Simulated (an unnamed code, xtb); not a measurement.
One start, two levels: Cl2H6Si3 (intended: SMILES [SiH3][Si@H](Cl)[SiH2]Cl), H11 moved onto Si2.

```xyz
11

Si     0.3549     1.3520    -1.0183
Si    -0.6877    -0.3210     0.0279
Cl    -2.1799     0.4569     1.2728
Si     0.7941    -1.4464     1.2598
Cl    -0.1770    -3.0119     2.2539
H      1.4072     0.8023    -1.8856
H      0.9585     2.2464    -0.0194
H     -0.6154     2.1011    -1.8300
H     -1.2912    -1.2242    -0.9630
H      1.8422    -1.9913     0.3844
H     -0.4058     1.0361     0.5175
```
Charge 0, spin multiplicity 1.

With GFN2-xTB in xtb the first stationary point (very flat minimum (lowest mode 8i cm⁻¹; its symmetry is not resolved)) lies 89.9 kcal/mol below the start; it ends as separated Cl2H2Si2 + H4Si (closest contact H6···H9 3.3 Å), SMILES Cl/[SiH]=[SiH]/Cl.[SiH4]; point group C1.

**Question.** What does PBE0/def2-TZVP, restricted in the unnamed code give from the same start?

**Answer.** A different structure: the first stationary point (very flat minimum (lowest mode 20 cm⁻¹; its symmetry is not resolved)) lies 76.3 kcal/mol below the start; it ends as a complex of Cl2H2Si2 + H4Si (closest contact Si2···H11 2.7 Å); point group C1.
Distances (Å): Si1–H6 1.484, Si1–H7 1.483, Si1–H8 1.483, Si1–H11 1.492, Si2–Cl3 2.053, Si2–Si4 2.306, Si2–Cl5 2.177, Si2–H9 1.481, Si4–Cl5 2.491, Si4–H10 1.528; angles (°): H6–Si1–H7 110.1, H6–Si1–H8 110.0, H6–Si1–H11 108.4, H7–Si1–H8 110.4, H7–Si1–H11 108.9, H8–Si1–H11 108.9, Cl3–Si2–Si4 123.3, Cl3–Si2–Cl5 107.6, Cl3–Si2–H9 105.7, Si4–Si2–Cl5 67.4, Si4–Si2–H9 130.8, Cl5–Si2–H9 103.7, Si2–Si4–Cl5 53.8, Si2–Si4–H10 84.4 (the first ones only); closest contact between the pieces: Si2···H11 2.72. Distances between the pieces and their soft modes are only loosely converged.
PBE0: Another start of this set ends 49.1 kcal/mol lower at this level (the intended structure, SMILES [SiH3][Si@H](Cl)[SiH2]Cl; C1). Bonds are judged by distance (1.2 times the sum of covalent radii, 1.32 for bridging hydrogen, 1.5 where pieces are held stiffly; atoms across a flat four-ring of two O, N, S or halogen bridges, and doubly bridged s-block atoms, are not joined).
